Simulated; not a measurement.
```yaml
crystal:
  periodic: [false, false, false]
  atoms:
    - {symbol: Tc, position_ang: [0.352294, 0.617247, 0.229089]}
    - {symbol: O, position_ang: [0.341337, 0.625834, 1.925874]}
    - {symbol: O, position_ang: [1.949775, 0.549529, -0.326642]}
    - {symbol: O, position_ang: [-0.490921, 1.974843, -0.330878]}
    - {symbol: N, position_ang: [-0.537169, -0.928023, -0.450561]}
    - {symbol: H, position_ang: [-0.057215, -1.824364, -0.579141]}
    - {symbol: H, position_ang: [-1.558102, -1.015057, -0.467741]}
basis:
  gaussian: {orbitals: def2-mTZVPP, nuclear_model: gaussian}
hamiltonian: {xc: {name: HF}}
correlation: {method: mp2, frozen_orbitals: {Tc: 0}}
scf: {omitted_lower_state_checks: [starts]}
output: {forces: true}
```

```sh
$ dft run in.yaml --threads 4 --pin off --events-out ev --progress --plain --max-ram 3916MiB
```

It prints (some lines left out):

```
Functional definition: HF
Error: "frozen_orbitals" has no count for O
```

Question: Something in this input is off. What?

Answer: Frozen orbitals are typed for one element alone, and the program wants a count for each (the count typed has to fit that element's core, too). The input was rejected before any iteration.

The run behind this (7 atoms in its input) lasted 0.05 s of wall time on 4 threads of Arm Neoverse V2. The host was shared, so the time is rough. The program was a development build.
